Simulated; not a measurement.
Bi IV, configuration [Hg]. Method: scalar-relativistic Kohn-Sham, OLYP, spin-polarised, spherical densities, finite nucleus; Fermi nuclear charge, rms radius 5.5211 fm; computed with a radial shooting solver on a logarithmic mesh with Libxc functionals.

Radial electron density D(r) = 4 pi r^2 rho(r):

r (bohr)   D(r) (e/bohr)
0.0008157          9.774
0.001097           14.96
0.001463           22.26
0.001966           32.77
0.002644           46.84
0.003555           64.37
0.004741           83.43
0.006374           101.9
0.00857            114.1
0.01152            115.8
0.01537            108.5
0.02066            103.1
0.02778            115.2
0.03735            143.6
0.04981            158.0
0.06697            138.9
0.09004            124.1
0.1211             144.4
0.1615             136.5
0.2171             90.79
0.2919             92.77
0.3924             94.58
0.5276             52.76
0.7036             29.95
0.946              23.76
1.272              13.73
1.71               5.628
2.281              1.818
3.066             0.3620
4.123            0.03358
5.543          0.0008380

D(r) has 4 maxima, at r = 0.0104, 0.0486, 0.135, 0.345 bohr, and minima at 0.0202, 0.0865, 0.245 bohr, inside which lie 1.86, 10.93, 29.99 electrons.

Timing: the run behind this took 0.3 s of wall time on one thread (processor not recorded).
